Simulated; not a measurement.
Reactions of `C[C](O)([AlH2])[SiH3]`.

Calculated with an electronic-structure code (gas phase, PBE0-D4/def2-TZVP geometries, no zero-point term in ΔE). CCSD(T)/CBS is the MP2 limit (def2-TZVPP, def2-QZVPP) plus CCSD(T) − MP2 in def2-TZVPP, frozen cores. This one scheme is used for every species. Double bonds are as drawn, so ΔE can hold a change between cis and trans. Functionals use def2-TZVPP. For Ga outer-core shells are correlated without core-valence functions, which leaves a few kJ/mol of doubt a bond. Scalar relativity is left out up to krypton. Each species was taken in one conformer, which may not be the lowest.

| reaction | MP2/CBS(def2) (kJ/mol) | ωB97X-V (kJ/mol) |
| --- | --- | --- |
| `C[C](O)([AlH2])[SiH3]` + `O/C=N/[SiH3]` → `[AlH2][O]/C=N\[SiH3]` + `CC(O)[SiH3]` | -140 | -138 |
| `C[C](O)([AlH2])[SiH3]` + `NCN` → `NC[NH][AlH2]` + `CC(O)[SiH3]` | -122 | -119 |
| `C[C](O)([AlH2])[SiH3]` + `O[SiH](O)[SiH3]` → `O[SiH]([SiH3])[O][AlH2]` + `CC(O)[SiH3]` | -185 | -183 |
| `C[C](O)([AlH2])[SiH3]` + `[AlH2][SH]` → `[AlH2][S][AlH2]` + `CC(O)[SiH3]` | -149 | -143 |
| `C[C](O)([AlH2])[SiH3]` + `O[SiH2]O` → `O[SiH2][O][AlH2]` + `CC(O)[SiH3]` | -184 | -182 |
| `C[C](O)([AlH2])[SiH3]` + `C=C[SiH2]S` → `C=C[SiH2][S][AlH2]` + `CC(O)[SiH3]` | -153 | -146 |
| `C[C](O)([AlH2])[SiH3]` + `C[NH][GaH2]` → `C[N](C)[GaH2]` + `O[CH]([AlH2])[SiH3]` | 27 | 25 |
| `C[C](O)([AlH2])[SiH3]` + `C[SiH2]S[SiH2]Cl` → `C[SiH](C)S[SiH2]Cl` + `O[CH]([AlH2])[SiH3]` | -56 | -53 |

(1) Give the CCSD(T)/CBS values in the same order. (Estimate.)

Largest T1 diagnostic: 0.015, for `C[N](C)[GaH2]`.

Results:

(1) Computed: -140, -120, -184, -146, -183, -149, 26, -53 kJ/mol.

Wall-clock times of runs on species here (5 to 15 atoms): PBE0-D4/def2-TZVPP single point (19 runs), 0.9 to 12 s each on 2 to 4 threads, plus one NVIDIA H100 GPU for one of the runs; PBE0-D4/def2-TZVP vibrational analysis (15 runs), 27 s to 3.6 min each on 2 to 4 threads, plus one NVIDIA H100 GPU for one of the runs. They ran on various AMD EPYC, Arm Neoverse and Intel Xeon processors (where recorded). Some hosts and some GPUs were shared with other jobs. The program was a development build.
